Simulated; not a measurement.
All-electron atom: the promethium ion Pm4+ in [Xe] 4f3 (the NIST ground configuration). Calculated with a radial shooting solver on a logarithmic mesh with Libxc functionals: scalar-relativistic Kohn-Sham, Wu-Cohen GGA, spin-polarised, spherical densities, finite nucleus; open shells are filled with parallel spins first (spin-orbit coupling, left out, can overturn this in heavy ions); Fermi nuclear charge, rms radius 4.962 fm.

Radial electron density D(r) = 4 pi r^2 rho(r):

| r (bohr) | D(r) (e/bohr) | spin D(r) |
|---|---|---|
| 0.002481 | 14.39 | -0.00000105 |
| 0.003283 | 21.53 | -0.00000165 |
| 0.004309 | 30.91 | -0.00000261 |
| 0.005701 | 43.04 | -0.00000427 |
| 0.007483 | 56.39 | -0.00000727 |
| 0.009901 | 69.55 | -0.0000135 |
| 0.013 | 78.51 | -0.0000266 |
| 0.0172 | 80.66 | -0.0000570 |
| 0.02257 | 76.15 | -0.000124 |
| 0.02986 | 71.31 | -0.000282 |
| 0.03951 | 76.54 | -0.000651 |
| 0.05186 | 93.23 | -0.00143 |
| 0.06862 | 106.6 | -0.00269 |
| 0.09007 | 98.67 | -0.00198 |
| 0.1192 | 81.14 | 0.0151 |
| 0.1564 | 84.10 | 0.0961 |
| 0.207 | 93.13 | 0.364 |
| 0.2717 | 69.47 | 0.963 |
| 0.3595 | 38.55 | 1.99 |
| 0.4718 | 39.61 | 3.07 |
| 0.6243 | 39.89 | 3.52 |
| 0.8195 | 23.26 | 2.98 |
| 1.084 | 12.39 | 1.88 |
| 1.435 | 8.739 | 0.824 |
| 1.883 | 4.314 | 0.212 |
| 2.491 | 0.9833 | 0.0209 |
| 3.27 | 0.09859 | 0.000251 |
| 4.327 | 0.002952 | -0.0000300 |

D(r) has 4 maxima, at r = 0.0161, 0.0714, 0.200, 0.549 bohr, and minima at 0.0308, 0.132, 0.399 bohr, inside which lie 1.94, 11.19, 29.07 electrons.

Cost: the run behind this took 0.31 s of wall time on one thread (processor not recorded).
